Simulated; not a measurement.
A set of 12 reactions (ligand exchange), with CCSD(T)/CBS values in kJ/mol:

```tsv
reaction	ΔE
`[NH2][Ge][NH2]` + H₂S → `[NH2][Ge][SH]` + NH₃	-44.7
`CNB[SiH3]` + HCl → `CNBCl` + SiH₄	-102.6
`CC[SiH2]SC` + HI → `CC[SiH2]I` + CH₃SH	-32.9
`CC[Se][SiH3]` + `OB(S)Cl` → `[SiH3]OB(S)Cl` + `CC[SeH]`	-23.5
`BB[SiH2]O` + HCl → `BBCl` + `O[SiH3]`	-76.5
`N[SiH2][SiH](F)Br` + NH₃ → `N[SiH](F)Br` + `N[SiH3]`	-77.4
`OBCCl` + H₂S → `OBS` + `CCl`	-54.4
`[SiH3][NH][SbH2]` + `N[SiH](O)F` → `O[SiH](F)N[SiH3]` + `[NH2][SbH2]`	5.7
`[CH3][Ge]([OH])([OH])[Cl]` + HCl → `[OH][Ge]([OH])([Cl])[Cl]` + CH₄	-62.7
`C[O][AlH][Cl]` + `[SiH3]S` → `C[O][AlH][S][SiH3]` + HCl	47.1
`O[SiH2]S[Si](O)(O)O` + `[SH][GeH3]` → `O[SiH2][S][GeH3]` + `O[Si](O)(O)S`	6.4
`[Cl][In]([Cl])[CH]1BO1` + `CC(C)N` → `CC(C)[NH][In]([Cl])[Cl]` + `B1CO1`	-30.0
```

Gas-phase electronic energies from the program, PBE0-D4/def2-TZVP geometries. CCSD(T)/CBS adds triple-zeta CCSD(T) − MP2 to the extrapolated MP2 energy (def2 sets, frozen cores). This one scheme is used for every species. DFT in def2-TZVPP. def2 core potentials past Kr. For Br, Ge, I, In, Sb, Se outer-core shells are correlated without core-valence functions, which leaves a few kJ/mol of doubt a bond. Scalar relativity is left out up to krypton. Each species was taken in one conformer, which may not be the lowest. Close contacts that the SMILES don't draw, and that count in the energies: H···B 1.34 Å in `BB[SiH2]O`.

Give the mean, mean absolute and largest difference (level minus CCSD(T)/CBS, kJ/mol) for: PBE-D4, PBE0-D4, ωB97X-V, ωB97M-V, PBE0, MP2/def2-TZVPP, SCS-MP2/def2-TZVPP, CCSD/def2-TZVPP, CCSD(T)/def2-TZVPP, HF/def2-QZVPP, MP2/def2-QZVPP, HF/CBS(def2), MP2/CBS(def2), CCSD/CBS(def2). (An estimate is asked.)

The program gave:
| level | mean | mean absolute | largest |
| --- | --- | --- | --- |
| PBE-D4 | 5.6 | 9.4 | 27.7 |
| PBE0-D4 | 3.0 | 6.3 | 13.5 |
| ωB97X-V | -0.6 | 3.7 | -14.2 |
| ωB97M-V | 0.1 | 3.4 | 6.8 |
| PBE0 | 2.4 | 5.6 | 14.3 |
| MP2/def2-TZVPP | -1.7 | 2.6 | -8.8 |
| SCS-MP2/def2-TZVPP | -3.8 | 5.5 | -20.3 |
| CCSD/def2-TZVPP | -1.6 | 4.3 | -19.6 |
| CCSD(T)/def2-TZVPP | -0.1 | 2.2 | -5.8 |
| HF/def2-QZVPP | -14.0 | 20.0 | -100.4 |
| MP2/def2-QZVPP | -1.6 | 2.8 | -8.4 |
| HF/CBS(def2) | -14.0 | 20.0 | -100.3 |
| MP2/CBS(def2) | -1.6 | 3.4 | -8.4 |
| CCSD/CBS(def2) | -1.4 | 2.7 | -13.7 |

The largest T1 diagnostic in the set is 0.016, for `B1CO1` (customary mark 0.02).

CCSD(T)/CBS is a level of theory with its own doubt, and the functionals carry their triple-zeta basis error, so these figures describe this set and don't rank the functionals.

Wall times of runs on species here (2 to 15 atoms): PBE-D4/def2-TZVPP single point (43 runs), 0.2 to 12 s each on 2 to 4 threads, plus one NVIDIA H100 GPU for 3 of the runs; B97M-V/def2-TZVPP single point (36 runs), 0.55 to 15 s each on 2 to 4 threads, plus one NVIDIA H100 GPU for one of the runs; MP2/def2-QZVPP single point (32 runs), 4 to 46 s each on 2 to 4 threads, plus one NVIDIA H100 GPU for 3 of the runs; PBE0-D4/def2-TZVP vibrational analysis (36 runs), 1.5 s to 3.5 min each on 2 to 4 threads, plus one NVIDIA H100 GPU for one of the runs. They ran on various AMD EPYC, Arm Neoverse and Intel Xeon processors (where recorded). Some hosts and some GPUs were shared, and the program was a development build.
